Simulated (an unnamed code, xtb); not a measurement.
One start relaxed at several levels (xtb for GFN2-xTB, else the unnamed code in def2-TZVP; the unnamed code runs restricted): AlBF4, start arrangement: two monomers face to face.

```xyz
6

Al    -0.4713    -0.9990    -1.0515
B      0.4713     0.9990     1.0515
F     -0.5652     0.3105    -2.2535
F     -0.3773    -2.3085     0.1505
F     -0.8677     1.2419     1.4208
F      1.8102     0.7560     0.6822
```
Charge 0, spin multiplicity 1.

The start has about C2v symmetry, which a relaxation tends to keep; saddle points are then followed down their imaginary modes, and whether a run stops on one can hang on numerical noise. Bonds are judged by distance (1.2 times the sum of covalent radii, 1.32 for bridging hydrogen, 1.5 where pieces are held stiffly; atoms across a flat four-ring of two O, N, S or halogen bridges, and doubly bridged s-block atoms, are not joined).

```csv
level,first stationary point,lowering from it (kcal/mol),final structure,point group,Al–B bonds (Å),Al–F bonds (Å),B–F bonds (Å),lowest mode (cm⁻¹),"rough cost (core-s, shared machine)"
GFN2-xTB,"first-order saddle, 40i cm⁻¹",2.0,"planar, 5 bonds (1 Al with 3 neighbours, 1 B with 3 neighbours, 4 F with 1 neighbour) F[B](F)[Al]([F])[F]",C2v,2.074,1.646,1.313,40,-
PBE0-D3(BJ),very flat minimum (lowest mode 2 cm⁻¹; its symmetry is not resolved),0.0,(withheld),C2v,(withheld),(withheld),(withheld),2,100
```

Task: Estimate the withheld PBE0-D3(BJ) entries.

Result: 
- PBE0-D3(BJ), final structure: three-dimensional, 5 bonds (1 Al with 3 neighbours, 1 B with 3 neighbours, 4 F with 1 neighbour) F[B](F)[Al]([F])[F]
- PBE0-D3(BJ), Al–B bonds (Å): 2.135
- PBE0-D3(BJ), Al–F bonds (Å): 1.640
- PBE0-D3(BJ), B–F bonds (Å): 1.319
